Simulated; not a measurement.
Reactions of CH₄OTe, SMILES `OC[TeH]`.

Computed with an electronic-structure code on PBE0-D4/def2-TZVP structures; ΔE is electronic, products minus reactants. CBS: MP2 limit from def2 TZ/QZ plus the TZ coupled-cluster correction, frozen cores. This one scheme is used for every species, atoms too. No spin–orbit coupling; open shells (•) take unrestricted orbitals. Spin–orbit coupling would lower the free atoms: a little for C, O; strongly for Te. def2 core potentials past Kr. Bonds to Te are less sure, by a few kJ/mol each and by 10 to 20 or more in all where they break to atoms, as the def2 sets lack core-valence functions. One conformer a species, not always the lowest. Close contacts that the SMILES don't draw, and that count in the energies: Te···Al 2.86 Å in `[CH3][AlH][CH2][TeH]`.

Task: Order these by ΔE at CCSD(T)/CBS, lowest first. (An estimate is asked.)
A. `OC[TeH]` + `[CH3][AlH][CH3]` → `[CH3][AlH][CH2][TeH]` + CH₃OH
B. `OC[TeH]` + CH₃SH → `SC[TeH]` + CH₃OH
C. `OC[TeH]` + PH₃ → `P[TeH]` + CH₃OH
D. `OC[TeH]` + silanol → `[SiH3]OC[TeH]` + H₂O
E. `OC[TeH]` → C• + 4 H• + O• + Te•
F. `OC[TeH]` + H₂ → H₂Te + CH₃OH

Result: C (-62.0 kJ/mol), F (-47.8 kJ/mol), A (-27.7 kJ/mol), D (-3.7 kJ/mol), B (+5.5 kJ/mol), E (+2254.6 kJ/mol).

Largest T1 diagnostic: 0.013, for PH₃.

Wall times of runs on species here (2 to 11 atoms): PBE0-D4/def2-TZVP relaxation (13 runs), 0.15 s to 3.1 min each; PBE0-D4/def2-TZVP vibrational analysis (11 runs), 0.15 to 90 s each. They ran on 2 to 4 threads of various Arm Neoverse and Intel Xeon processors (where recorded). Some hosts were shared, so the times are rough. The program was a development build.
